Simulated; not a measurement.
All-electron atom: Mn9+ in [He] 2s2 2p(1/2: 2, 3/2: 3) 3s2 3p(1/2: 2, 3/2: 3) (not the ground configuration). All-electron calculation, Dirac Kohn-Sham, PBE, spin-unpolarised, spherical densities, finite nucleus; Fermi nuclear charge, rms radius 3.7057 fm. Program: a radial shooting solver on a logarithmic mesh with Libxc functionals.

Normalised radial functions P(r) = r R(r) (large component), r in bohr:

r	1s1/2	2p3/2	3p3/2
0.003977	0.9178	0.0074	0.0033
0.005566	1.2274	0.0143	0.0063
0.007851	1.6259	0.0275	0.0122
0.01099	2.0921	0.0516	0.0228
0.01537	2.6096	0.0955	0.0422
0.02169	3.1282	0.1755	0.0775
0.03035	3.5117	0.3085	0.1358
0.04246	3.6227	0.5210	0.2283
0.0599	3.3108	0.8415	0.3647
0.08382	2.5696	1.2462	0.5278
0.1182	1.5666	1.6774	0.6732
0.1654	0.7028	1.9535	0.6862
0.2315	0.2038	1.8920	0.4336
0.3266	0.0306	1.4160	-0.1548
0.457	0.0021	0.7617	-0.8568
0.6395	0.0000	0.2629	-1.2604
0.902	0.0000	0.0470	-1.0576
1.262	0.0000	0.0037	-0.5165
1.78	0.0000	0.0001	-0.1258
2.491	0.0000	0.0000	-0.0128

1s1/2: eigenvalue -6714.9 eV, 0 radial nodes, <r> = 0.0609 bohr, 90 % of the charge inside 0.109 bohr. 2p3/2: eigenvalue -887.30 eV, 0 radial nodes, <r> = 0.243 bohr, 90 % of the charge inside 0.396 bohr. 3p3/2: eigenvalue -245.58 eV, 1 radial node at r = 0.302 bohr, <r> = 0.756 bohr, 90 % of the charge inside 1.13 bohr.

The run behind this took 0.06 s (wall time) on one thread (processor not recorded).
